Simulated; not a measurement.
Problem. All-electron atom: Cm+ in [Rn] 5f7 7s2 (the NIST ground configuration). Calculated with a radial shooting solver on a logarithmic mesh with Libxc functionals: Dirac Kohn-Sham, revPBE, spin-unpolarised, spherical densities, point nucleus; open shells are shared between the two j in proportion to 2j + 1. Some entries of the table are withheld. Estimate them.

orbital,occ.,eigenvalue (hartree),<1/r> (bohr^-1)
1s1/2,2,-4727.919,133.4
2s1/2,2,-897.8043,34.02
2p1/2,2,-866.4745,33.86
2p3/2,4,-692.1209,23.94
3s1/2,2,-230.0085,12.30
3p1/2,2,-215.8487,12.17
3p3/2,4,-175.2185,9.546
3d3/2,4,-153.3473,9.450
3d5/2,6,-145.3197,8.946
4s1/2,2,-60.36332,5.272
4p1/2,2,-53.91872,(1)
4p3/2,4,-43.09876,(2)
4d3/2,4,(3),4.075
4d5/2,6,(4),3.898
4f5/2,6,-17.77010,3.647
4f7/2,8,-17.24151,3.580
5s1/2,2,-13.96605,2.368
5p1/2,2,(5),2.253
5p3/2,4,(6),1.914
5d3/2,4,-4.94897,1.695
5d5/2,6,-4.54737,1.626
6s1/2,2,-2.33358,0.9980
6p1/2,2,-1.57081,0.8859
6p3/2,4,-1.13014,0.7412
5f5/2,3,(7),(8)
5f7/2,4,(9),(10)
7s1/2,2,-0.38297,0.3606

Solution. 
(1) 4p1/2 <1/r> (bohr^-1): 5.152
(2) 4p3/2 <1/r> (bohr^-1): 4.251
(3) 4d3/2 eigenvalue (hartree): -33.01017
(4) 4d5/2 eigenvalue (hartree): -31.05239
(5) 5p1/2 eigenvalue (hartree): -11.38868
(6) 5p3/2 eigenvalue (hartree): -8.69693
(7) 5f5/2 eigenvalue (hartree): -0.55598
(8) 5f5/2 <1/r> (bohr^-1): 1.110
(9) 5f7/2 eigenvalue (hartree): -0.50436
(10) 5f7/2 <1/r> (bohr^-1): 1.078

Time and hardware: the run behind this took 0.24 s on one thread (processor not recorded).
